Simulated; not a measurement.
Reactions of C₂H₆GaNO, SMILES `C=N[CH2][GaH][OH]`.

Program: an electronic-structure code. Geometries: PBE0-D4/def2-TZVP. ΔE: electronic, gas phase. CCSD(T)/CBS is the MP2 limit (def2-TZVPP, def2-QZVPP) plus CCSD(T) − MP2 in def2-TZVPP, frozen cores. This one scheme is used for every species. Functionals use def2-TZVPP. For Br, Ga outer-core shells are correlated without core-valence functions, which leaves a few kJ/mol of doubt a bond. Scalar relativity is left out up to krypton. Each species was taken in one conformer, which may not be the lowest.

```tsv
reaction	PBE-D4 (kcal/mol)	CCSD(T)/CBS(def2) (kcal/mol)
`C=N[CH2][GaH][OH]` + HBr → `[OH][GaH][Br]` + `C=NC`	-33.3	-34.5
`C=N[CH2][GaH][OH]` + CH₄ → `C=NCC` + `[OH][GaH2]`	9.4	8.8
`C=N[CH2][GaH][OH]` + H₂ → `[OH][GaH2]` + `C=NC`	-5.2	-5.7
`C=N[CH2][GaH][OH]` + H₂O → `[OH][GaH][OH]` + `C=NC`	-15.7	-16.8
`C=N[CH2][GaH][OH]` + CH₃NH₂ → `C=NCNC` + `[OH][GaH2]`	9.3	9.6
```

Largest T1 diagnostic: 0.015, for `[OH][GaH2]`.

Wall times of runs on species here: PBE0-D4/def2-TZVP vibrational analysis (10 runs), 0.15 s to 2.6 min each. They ran on 2 to 4 threads of AMD EPYC 7R13 or Arm Neoverse V1 (where recorded). Some shared hosts; development build.
